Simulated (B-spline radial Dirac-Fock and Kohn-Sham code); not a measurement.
# X-ray scattering factor of Es¹⁶⁺

System: Es¹⁶⁺, configuration [Xe] 4f14 5d10 5f3 6s2.

The run's input, task.json:

```json
{"items": [{
  "Z": 99,
  "q": 16,
  "cfg": [[1, 0, 2], [2, 0, 2], [2, 1, 6], [3, 0, 2], [3, 1, 6], [3, 2, 10], [4, 0, 2], [4, 1, 6], [4, 2, 10], [4, 3, 14], [5, 0, 2], [5, 1, 6], [5, 2, 10], [5, 3, 3], [6, 0, 2]],
  "A": 252,
  "rrms": 5.8505,
  "do": ["scatter"],
  "s": [0.0, 0.05, 0.1, 0.15, 0.2, 0.25, 0.3, 0.35, 0.4, 0.45, 0.5, 0.6, 0.7, 0.8, 0.9, 1.0, 1.1, 1.2, 1.4, 1.6, 1.8, 2.0, 2.5, 3.0, 3.5, 4.0, 5.0, 6.0],
  "pz": [0, 0.1, 0.2, 0.3, 0.4, 0.5, 0.6, 0.8, 1.0, 1.2, 1.4, 1.6, 1.8, 2.0, 2.5, 3.0, 4.0, 5.0, 7.0, 10.0, 15.0, 20.0, 30.0, 40.0, 60.0, 100.0],
  "hv_scatter": [2000, 5000, 10000, 20000, 30000, 50000, 100000, 1000000]
}]}
```

Command: `python xray_run.py task.json out`

The computed values come from a radial finite-basis atomic code: Dirac-Fock densities. f₀ is the Fourier transform of the spherical electron density, S the Waller-Hartree incoherent function, and s = sin θ/λ.

```tsv
s (Å⁻¹)	f₀	S
0	83.000	0.000
0.05	82.662	0.324
0.1	81.667	1.251
0.15	80.069	2.656
0.2	77.950	4.375
0.25	75.414	6.250
0.3	72.575	8.158
0.35	69.545	10.031
0.4	66.429	11.846
0.45	63.316	13.608
0.5	60.279	15.332
0.6	54.620	18.701
0.7	49.670	21.944
0.8	45.441	25.018
0.9	41.844	27.917
1	38.752	30.654
1.1	36.043	33.228
1.2	33.620	35.614
1.4	29.375	39.766
1.6	25.722	43.189
1.8	22.594	46.129
2	20.000	48.770
2.5	15.666	54.574
3	13.320	59.447
3.5	11.646	63.307
4	10.092	66.236
5	7.419	70.307
6	5.777	73.104
```

f₀ starts at the number of electrons, 83, and has fallen to half at s ≈ 0.91 Å⁻¹. The sum of ⟨r²⟩ over the electrons is 18.43 bohr².
